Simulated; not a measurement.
The numbers below are computed, except where a source is named.
Bk39+, 58 electrons, occupied as [Kr] 4d10 4f12 (the NIST ground configuration). Code: a radial shooting solver on a logarithmic mesh with Libxc functionals. Model: scalar-relativistic Kohn-Sham, PBE, spin-polarised, spherical densities, finite nucleus; open shells are filled with parallel spins first (spin-orbit coupling, left out, can overturn this in heavy ions); Fermi nuclear charge, rms radius 5.82 fm (estimated from 0.836 A^(1/3) + 0.57 fm).

Normalised radial functions P(r) = r R(r), r in bohr:

r,4p down,4d up
0.0005831,0.0060,0.0000
0.0008358,0.0106,0.0001
0.001198,0.0187,0.0001
0.001731,0.0333,0.0003
0.002481,0.0582,0.0009
0.003556,0.1009,0.0022
0.005097,0.1719,0.0057
0.007306,0.2848,0.0143
0.01056,0.4549,0.0362
0.01513,0.6663,0.0865
0.02169,0.8611,0.1955
0.03108,0.8855,0.4064
0.04455,0.5141,0.7447
0.06437,-0.3558,1.1291
0.09226,-1.1907,1.2047
0.1322,-0.9502,0.5073
0.1895,0.6775,-0.9161
0.2717,2.0516,-1.9664
0.3894,1.6519,-1.6457
0.5626,0.5189,-0.6151
0.8064,0.0559,-0.0884

4p down: eigenvalue -2567.6 eV, 2 radial nodes at r = 0.0564, 0.167 bohr, <r> = 0.311 bohr, 90 % of the charge inside 0.446 bohr. 4d up: eigenvalue -2177.0 eV, 1 radial node at r = 0.152 bohr, <r> = 0.317 bohr, 90 % of the charge inside 0.465 bohr.

Run time: the calculation behind this took 0.2 s of wall time on one thread (processor not recorded).
